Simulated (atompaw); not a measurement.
# Pseudopotential generation for hafnium (Hf): PAW (atompaw), PBEsol, scalar-relativistic.

```
Element                 : Hf (Z = 72)
Generator               : atompaw 4.2.0.5
Type                    : PAW
Functional              : PBEsol
Relativity              : scalar-relativistic
Frozen core             : [Xe] 4f14
Valence charge          : 4
Reference configuration : 5d3 6s1 6p0
Partial waves           : 6s (bound): rc 3.00 bohr; 6s channel at 0.65 Ry: rc 3.00 bohr; 6p (bound, empty): rc 3.00 bohr; 6p channel at 1.35 Ry: rc 3.00 bohr; 5d (bound): rc 3.00 bohr; 5d channel at 0.95 Ry: rc 3.00 bohr
Local potential         : ultrasoft scheme with l = 3 at -0.5 Ry, radius 3.00 bohr
Core correction         : smooth core density matched at 2.10 bohr
Augmentation charge     : sinc compensation charge, radius 2.95 bohr; PAW radius 3.00 bohr; waves and projectors: custom rrkj gramschmidtortho
```

All-electron outer shells of the reference configuration (PBEsol, scalar-relativistic, ld1.x):

```csv
shell,level (eV),outermost node (bohr),outermost maximum (bohr)
5p,-34.30,0.60,1.16
4f,-15.48,–,0.45
6s,-4.76,1.37,2.96
5d,-2.00,0.67,1.73
6p,-1.25,1.67,4.20
```

What the tests gave:

| Property | Result |
| --- | --- |
| Cutoffs needed | 10 Ry and 12 Ry (the cutoffs (Ry, on a coarse ladder) from which the occupation-weighted sum of valence levels, in a spherical-Bessel basis at the reference potential, stays within 10 and 1 mRy of its value at 400 Ry) |
| Ghost test | no extra level below or beside the all-electron valence levels (s, p, d, f tested) (spherical-Bessel basis up to 400 Ry, 20 bohr box) |
| Lowest eigenvalue of the overlap operator | 0.23 (d channel) |
| Overlap eigenvalues printed by atompaw (projector basis) | 0.119, 0.129, 0.504, 1.58, 3.24, 17.2 |
| Share of each valence orbital outside the PAW sphere | 6s 62 %, 6p 90 %, 5d 32 % |

Generation and tests took about 43 s on one core of a shared server CPU.
